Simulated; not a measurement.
Results of a calculation; reference values are marked as such.
All-electron atom: Ts I in [Rn] 5f14 6d10 7s2 7p4 6f1 (a chosen configuration; the ground configuration is not known). Code: a radial shooting solver on a logarithmic mesh with Libxc functionals. Model: Dirac Kohn-Sham, PBE, spin-unpolarised, spherical densities, point nucleus; open shells are shared between the two j in proportion to 2j + 1.

Radial electron density D(r) = 4 pi r^2 rho(r):

r (bohr)   D(r) (e/bohr)
0.0007524          86.23
0.0009044          100.6
0.001087           116.6
0.001307           133.8
0.001583           152.9
0.001903           171.4
0.002288           189.3
0.00275            205.3
0.003305           218.2
0.004005           226.5
0.004814           228.5
0.005787           224.1
0.006956           214.2
0.008428           200.5
0.01013            188.5
0.01218            182.8
0.01464            187.2
0.01759            202.0
0.02132            222.7
0.02562            237.2
0.0308             237.0
0.03702            221.7
0.04486            203.3
0.05392            202.3
0.06481            222.6
0.07791            244.0
0.09365            237.9
0.1135             201.8
0.1364             175.5
0.1639             182.5
0.1971             195.1
0.2388             169.5
0.287              118.4
0.345              86.60
0.4147             84.01
0.4985             82.47
0.604              65.95
0.726              46.47
0.8727             32.95
1.049              24.39
1.271              17.42
1.528              11.79
1.836              7.455
2.207              4.473
2.653              2.560
3.215              1.321
3.864             0.6099
4.645             0.2307
5.583            0.07019
6.765            0.02192
8.132            0.01954
9.775            0.03245
11.75            0.05296
14.12            0.07291
17.11            0.07802
20.57            0.05424
24.72            0.02072
29.72           0.004874
36.01          0.0005909

D(r) has 6 maxima, at r = 0.00466, 0.0280, 0.0831, 0.195, 0.449, 16.2 bohr, and minima at 0.0124, 0.0498, 0.143, 0.383, 7.51 bohr, inside which lie 2.33, 10.42, 30.27, 63.88, 116.02 electrons.

The run behind this took 0.39 s (wall time) on one thread (processor not recorded).
